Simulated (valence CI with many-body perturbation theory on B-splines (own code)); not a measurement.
**Og¹⁴⁺: calculated level list**

Method: valence CI with perturbative core correlation (CI+MBPT): four valence electrons over a frozen Dirac-Fock core [Rn] 5f14, a basis of 9 s, 9 p, 10 d, 8 f, 5 g, 3 h, 1 i functions for each j, with the one-electron correlation potential Σ1 (screened to all orders), the two-electron term Σ2, the three-electron term Σ3, Breit, model QED; selected single and double excitations, second order for the rest (own B-spline code, finite nucleus).

No measured levels were compared; by estimate terms of the open shell hold to 2 to 4 % of their energy, and close levels can change places. Core correlation moves these levels by up to 17000 cm⁻¹, and in measured spectra 5 to 20 % of such shifts remained as error; rates that hang on mixing are uncertain with them. The list stops below the first excitations out of the core. The start configuration was taken from a lighter ion of the sequence.

Levels 1 to 45 of 48, with energies above the lowest level, (6d3/2^4) J=0. "Leading %" is the weight of the configuration and term that name the level; weights of strongly mixed levels are sums over their largest components and can fall short. In the jj column 3d3/2^4 stands for four electrons in 3d with j = 3/2. Lifetimes count E1, E2, E3, M1 and M2 decay at the calculated energies, and are blank where another channel may lead or the interval is too uncertain; long ones can be off by a factor of two.

```csv
No.,Configuration,Term,J,E (cm⁻¹),Leading %,Lifetime,g,Second component,Leading jj
1,6d4,3P,0,0,59,,,27 % 6d4 5D,6d3/2^4 (98 %)
2,6d4,5D,1,61989,59,166 μs,1.500,41 % 6d4 3P,6d3/2^3 6d5/2 (98 %)
3,6d4,3F,4,78106,28,,1.072,24 % 6d4 3H,6d3/2^3 6d5/2 (98 %)
4,6d4,5D,2,79174,36,8.53 ms,1.218,17 % 6d4 3D,6d3/2^3 6d5/2 (93 %)
5,6d4,3F,3,83635,29,391 ms,1.130,20 % 6d4 3G,6d3/2^3 6d5/2 (94 %)
6,6d4,5D,0,135670,66,62.6 μs,,21 % 6d4 1S,6d3/2^2 6d5/2^2 (97 %)
7,6d4,5D,2,135840,51,91.5 μs,1.276,15 % 6d4 1D,6d3/2^2 6d5/2^2 (94 %)
8,6d4,3H,4,139820,40,163 μs,1.152,36 % 6d4 5D,6d3/2^2 6d5/2^2 (98 %)
9,6d4,5D,3,140940,49,161 μs,1.181,32 % 6d4 3G,6d3/2^2 6d5/2^2 (94 %)
10,6d4,3H,5,147150,67,310 μs,1.087,33 % 6d4 3G,6d3/2^2 6d5/2^2 (99 %)
11,6d4,3P,1,150210,41,159 μs,1.095,40 % 6d4 3D,6d3/2^2 6d5/2^2 (95 %)
12,6d4,1I,6,151890,52,141 ms,1.078,47 % 6d4 3H,6d3/2^2 6d5/2^2 (99 %)
13,6d4,3F,3,155400,44,230 μs,1.075,23 % 6d4 3D,6d3/2^2 6d5/2^2 (97 %)
14,6d4,3F,2,156980,31,498 μs,1.094,30 % 6d4 3P,6d3/2^2 6d5/2^2 (96 %)
15,6d4,3G,4,157260,54,709 μs,1.036,39 % 6d4 1G,6d3/2^2 6d5/2^2 (98 %)
16,6d4,3F,2,172230,51,114 μs,0.981,28 % 6d4 3P,6d3/2^2 6d5/2^2 (96 %)
17,6d4,3F,4,177820,64,394 μs,1.193,26 % 6d4 1G,6d3/2^2 6d5/2^2 (96 %)
18,6d4,1D,2,191130,41,1.05 ms,1.130,30 % 6d4 3P,6d3/2^2 6d5/2^2 (92 %)
19,6d4,3P,0,208040,58,220 μs,,41 % 6d4 1S,6d3/2^2 6d5/2^2 (80 %)
20,6d4,5D,4,214090,37,70.6 μs,1.170,23 % 6d4 3H,6d3/2 6d5/2^3 (95 %)
21,6d4,3F,3,214690,42,62.6 μs,1.202,30 % 6d4 5D,6d3/2 6d5/2^3 (96 %)
22,6d4,3D,1,220310,51,50.4 μs,0.983,27 % 6d4 3P,6d3/2 6d5/2^3 (96 %)
23,6d4,3G,5,222970,66,127 μs,1.145,33 % 6d4 3H,6d3/2 6d5/2^3 (99 %)
24,6d4,3H,6,224790,52,148 μs,1.087,47 % 6d4 1I,6d3/2 6d5/2^3 (99 %)
25,6d4,3F,2,230190,47,78.3 μs,1.055,36 % 6d4 3P,6d3/2 6d5/2^3 (94 %)
26,6d4,3D,3,233650,35,106 μs,1.091,33 % 6d4 1F,6d3/2 6d5/2^3 (97 %)
27,6d4,1S,0,244000,77,138 μs,,17 % 6d4 3P,6d3/2 6d5/2^3 (77 %)
28,6d4,3P,1,248670,88,83.7 μs,1.420,8 % 6d4 3D,6d3/2 6d5/2^3 (97 %)
29,6d4,3F,3,249730,65,120 μs,1.066,30 % 6d4 1F,6d3/2 6d5/2^3 (98 %)
30,6d4,1G,4,251810,64,101 μs,1.054,23 % 6d4 3F,6d3/2 6d5/2^3 (96 %)
31,6d4,1D,2,254960,59,112 μs,1.129,27 % 6d4 3P,6d3/2 6d5/2^3 (88 %)
32,6d3 7s,5F,1,278900,53,19.4 μs,0.323,35 % 6d3 7s 3D,6d3/2^3 7s (94 %)
33,6d3 7s,5F,2,285910,28,9.01 μs,1.101,26 % 6d3 7s 3D,6d3/2^3 7s (94 %)
34,6d4,3F,4,299340,46,47.3 μs,1.168,22 % 6d4 1G,6d5/2^4 (97 %)
35,6d4,1D,2,309140,33,46.7 μs,1.110,25 % 6d4 3D,6d5/2^4 (92 %)
36,6d4,3P,0,338970,51,35.8 μs,,46 % 6d4 1S,6d5/2^4 (91 %)
37,6d3 7s,5F,3,342790,72,10.4 μs,1.229,13 % 6d3 7s 3D,6d3/2^2 6d5/2 7s (96 %)
38,6d3 7s,5F,2,344710,52,10.7 μs,1.243,19 % 6d3 7s 5P,6d3/2^2 6d5/2 7s (95 %)
39,6d3 7s,5P,1,350750,50,11.0 μs,1.800,32 % 6d3 7s 3P,6d3/2^2 6d5/2 7s (97 %)
40,6d3 7s,3G,4,355180,41,10.7 μs,1.143,33 % 6d3 7s 5F,6d3/2^2 6d5/2 7s (95 %)
41,6d3 7s,3G,5,358790,43,7.84 μs,1.158,25 % 6d3 7s 3H,6d3/2^2 6d5/2 7s (96 %)
42,6d3 7s,3F,2,359370,55,5.37 μs,1.051,22 % 6d3 7s 5P,6d3/2^2 6d5/2 7s (97 %)
43,6d3 7s,3G,3,365210,53,7.58 μs,0.914,34 % 6d3 7s 3F,6d3/2^2 6d5/2 7s (97 %)
44,6d3 7s,1P,1,366540,35,5.76 μs,1.129,32 % 6d3 7s 3P,6d3/2^2 6d5/2 7s (92 %)
45,6d3 7s,3H,4,366610,42,7.07 μs,0.972,34 % 6d3 7s 1G,6d3/2^2 6d5/2 7s (97 %)
```

The ionisation energy to 6d3 4F_3/2 of the next ion comes out as 254.24 eV. All 48 levels together are meant to be complete up to 410580 cm⁻¹.

Run time: the calculation behind this needed 4.3 min of wall time on one thread of Arm Neoverse V2. The host was shared with other jobs, which can slow a run.
